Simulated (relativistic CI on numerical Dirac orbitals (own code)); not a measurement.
**Electric-dipole lines of Fl XCI**

These numbers are calculated, not measured: Dirac-Coulomb-Breit CI, separate exchange-only KLI orbitals for each configuration, a model potential for QED, unscaled Slater integrals (own radial code, finite nucleus).

Configuration list (outside the closed core [Ne]): 3s²3p⁶3d⁶, 3s²3p⁵3d⁷, 3s²3p⁴3d⁸, 3s3p⁶3d⁷, 3p⁶3d⁸, 3s²3p⁶3d⁵4s, 3s3p⁵3d⁸, 3s²3p⁶3d⁵4p, 3s²3p⁶3d⁵4d, 3s²3p⁴3d⁷4s, 3s²3p⁵3d⁶4s, 3s²3p⁶3d⁵4f, 3s²3p⁶3d⁴4s², 3s²3p⁴3d⁷4p, 3s²3p⁵3d⁶4p, 3s²3p⁶3d⁴4s4p, 3s²3p⁴3d⁷4d, 3s3p⁵3d⁷4s, 3s²3p⁶3d⁵5s, 3s²3p⁵3d⁵4s², 3s²3p⁶3d⁵5p, 3s3p⁶3d⁶4s, 3s²3p⁶3d⁵5f, 3s3p⁶3d⁶4p, 3p⁶3d⁷4s, 3s²3p⁶3d⁵6s, 3s3p⁶3d⁵4s², 3s²3p⁶3d⁵6p, 3p⁶3d⁶4s². Levels of other configurations are missing.

```csv
λ vac (Å),Lower,Upper,A (s⁻¹),log gf,S velocity/length
2.2304,3s²3p⁶3d⁶ ³F4 [1],3s²3p⁵3d⁶4s ³D°3 [317],1.63e+14,-0.07,0.98
2.2448,3s²3p⁶3d⁶ ³F4 [1],3s²3p⁵3d⁶4s ³F°4 [308],1.27e+14,-0.06,0.98
2.2589,3s²3p⁶3d⁶ ³F4 [1],3s²3p⁵3d⁶4s ³F°4 [296],1.67e+14,0.06,0.98
2.2624,3s²3p⁶3d⁶ ³P2 [2],3s²3p⁵3d⁶4s ³D°3 [299],2.17e+14,0.07,0.98
2.2627,3s²3p⁶3d⁶ ³F4 [1],3s²3p⁵3d⁶4s ⁵F°5 [289],1.15e+14,-0.01,0.99
2.2661,3s²3p⁶3d⁶ ³F4 [1],3s²3p⁵3d⁶4s ³G°5 [283],1.66e+14,0.15,0.98
2.4299,3s²3p⁶3d⁶ ³H6 [6],3s²3p⁶3d⁵4p ³H°6 [329],1.10e+14,0.10,0.99
3.2768,3s²3p⁶3d⁶ ¹I6 [21],3s²3p⁵3d⁷ ³G°5 [179],2.02e+14,0.55,0.92
3.2946,3s²3p⁵3d⁷ ³I°7 [51],3s²3p⁴3d⁸ ³H6 [256],2.88e+14,0.78,0.94
3.2984,3s²3p⁶3d⁶ ³H6 [6],3s²3p⁵3d⁷ ³G°5 [152],1.96e+14,0.55,0.92
3.3005,3s²3p⁶3d⁶ ³G5 [7],3s²3p⁵3d⁷ ³G°5 [152],8.98e+13,0.21,0.95
3.3045,3s²3p⁶3d⁶ ⁵D4 [4],3s²3p⁵3d⁷ ³F°4 [151],9.88e+13,0.16,0.95
3.3048,3s²3p⁶3d⁶ ¹G4 [12],3s²3p⁵3d⁷ ³F°3 [156],1.88e+14,0.33,0.93
3.3060,3s²3p⁶3d⁶ ⁵D3 [5],3s²3p⁵3d⁷ ³F°4 [151],8.30e+13,0.09,0.97
3.4441,3s²3p⁵3d⁷ ⁵G°6 [26],3s3p⁶3d⁷ ⁵F5 [161],2.16e+14,0.63,0.96
10.267,3s²3p⁶3d⁶ ³F4 [1],3s²3p⁵3d⁷ ³D°3 [39],1.47e+13,0.21,0.80
10.288,3s²3p⁶3d⁶ ³H6 [6],3s²3p⁵3d⁷ ³G°5 [69],1.33e+13,0.36,0.79
10.294,3s²3p⁶3d⁶ ³G5 [7],3s²3p⁵3d⁷ ³F°4 [70],1.29e+13,0.27,0.79
10.471,3s²3p⁶3d⁶ ³F4 [1],3s²3p⁵3d⁷ ³F°4 [36],1.21e+13,0.25,0.88
10.679,3s²3p⁶3d⁶ ³H6 [6],3s²3p⁵3d⁷ ³H°6 [60],7.35e+12,0.21,0.82
```

Terms are leading LS components. Brackets give the number of a level in order of energy, since labels repeat. The list gives strong lines, with weight on those to low levels, among the lowest 400 of 9830 levels, so that lines to higher ones, which can be the strongest, are missing. Levels whose partners in the same complex of configurations lie outside the list can be far off, and so can their lines. Rates are taken at the computed energies, electric ones in the length gauge. A velocity-to-length ratio far from 1 marks an uncertain rate.

At this charge energies of transitions that change n are usually good to better than 1 %, and those within a shell (Δn = 0) to a few per cent.

LS names give the leading component of a level, which can be under half, so a name can repeat, a term be missing and a line seem to break the LS rules.

Run time: the run behind this needed 19 s (wall time) on one thread (processor not recorded).
